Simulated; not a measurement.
Results of a calculation; reference values are marked as such.
Problem. Coherent X-ray form factor from a spherical all-electron density. Code: a radial shooting solver on a logarithmic mesh with Libxc functionals. Model: scalar-relativistic Kohn-Sham, LDA (Slater exchange, Perdew-Wang correlation), spin-polarised, spherical densities, point nucleus.

| sin(theta)/lambda (1/angstrom) | f0 (electrons) |
|---|---|
| 0.05 | 101.302 |
| 0.1 | 97.532 |
| 0.15 | 93.114 |
| 0.2 | 88.429 |
| 0.25 | 83.626 |
| 0.3 | 78.866 |
| 0.4 | 70.039 |
| 0.5 | 62.578 |
| 0.6 | 56.454 |
| 0.8 | 47.171 |
| 1 | 40.463 |
| 1.25 | 34.183 |
| 1.5 | 29.176 |
| 2 | 21.378 |

The species is in the configuration that NIST lists as its ground one. Which atom or ion scatters so?

Solution. Neutral lawrencium, [Rn] 5f14 7s2 7p1. Extrapolating in s^2 from the first two rows gives f0(0) = 102.6, near the electron count 103; among species with that count, the fall with angle is slower the higher Z, and the table is that of Z = 103; from so few rows the species is fixed only to a neighbour or two.

Time and hardware: the run behind this took 0.54 s of wall time on one thread (processor not recorded).
